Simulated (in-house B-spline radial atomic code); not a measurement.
Whole-atom quantities along the 73-electron series, configuration [Xe] 4f14 5d5. Computed with a B-spline radial code for spherical atoms: non-relativistic Hartree-Fock, average of the configuration, point nuclei.

For ions that NIST doesn't list, the configuration is carried over from the isoelectronic series.

This level leaves out relativity, spin-orbit splitting included, which matters for heavy ions.

```csv
ion,Z,E/Z² (Eh),Σ<r²> (bohr²),n(0)/Z³ (bohr⁻³),Lamb diamagnetic shielding (ppm),repulsion over attraction
Pu21+,94,-3.0395,12.488,0.72223,11792.7,0.1399
Am22+,95,-3.0499,11.988,0.72251,11944.6,0.13886
Cm23+,96,-3.0602,11.521,0.72278,12096.5,0.13782
Bk24+,97,-3.0703,11.083,0.72304,12248.4,0.1368
Cf25+,98,-3.0802,10.671,0.72331,12400.2,0.13579
Es26+,99,-3.09,10.283,0.72357,12552,0.13478
Fm27+,100,-3.0997,9.9175,0.72382,12703.8,0.13379
Md28+,101,-3.1092,9.5723,0.72407,12855.5,0.1328
No29+,102,-3.1185,9.246,0.72432,13007.3,0.13183
Lr30+,103,-3.1278,8.9371,0.72456,13159,0.13086
Rf31+,104,?,?,?,?,?
Db32+,105,?,?,?,?,?
Sg33+,106,-3.1546,8.1024,0.72527,13613.9,0.12803
Bh34+,107,-3.1632,7.8514,0.7255,13765.6,0.12711
Hs35+,108,?,?,?,?,?
Mt36+,109,-3.1802,7.3847,0.72594,14068.8,0.12529
Ds37+,110,-3.1885,7.1675,0.72616,14220.4,0.12439
Rg38+,111,-3.1967,6.9601,0.72638,14371.9,0.12351
Cn39+,112,-3.2047,6.762,0.72659,14523.5,0.12264
Fl41+,114,-3.2205,6.3913,0.72701,14826.5,0.12092
Mc42+,115,-3.2282,6.2178,0.72721,14978.1,0.12007
Lv43+,116,-3.2358,6.0514,0.72741,15129.6,0.11924
Ts44+,117,-3.2433,5.8919,0.72761,15281.1,0.11842
Og45+,118,-3.2507,5.7388,0.7278,15432.5,0.1176
```

Q: Fill in the row of Rf31+.

A: E/Z² (Eh): -3.1368; Σ<r²> (bohr²): 8.6443; n(0)/Z³ (bohr⁻³): 0.7248; Lamb diamagnetic shielding (ppm): 13310.6; repulsion over attraction: 0.12991.

Q: Fill in the row of Db32+.

A: E/Z² (Eh): -3.1458; Σ<r²> (bohr²): 8.3664; n(0)/Z³ (bohr⁻³): 0.72504; Lamb diamagnetic shielding (ppm): 13462.3; repulsion over attraction: 0.12896.

Q: Fill in the row of Hs35+.

A: E/Z² (Eh): -3.1718; Σ<r²> (bohr²): 7.6124; n(0)/Z³ (bohr⁻³): 0.72572; Lamb diamagnetic shielding (ppm): 13917.2; repulsion over attraction: 0.12619.

Q: With what power of Z does the column «Σ<r²> (bohr²)» change over this range?

A: A fit of the logarithm of its size against log Z from Z = 94 to 118 has slope -3.40. Unscreened non-relativistic hydrogenic orbitals would give -2.

Run times: 24 timed runs behind this needed 0.07 to 0.24 s of wall time each (median 0.11 s), on one thread (processor not recorded).
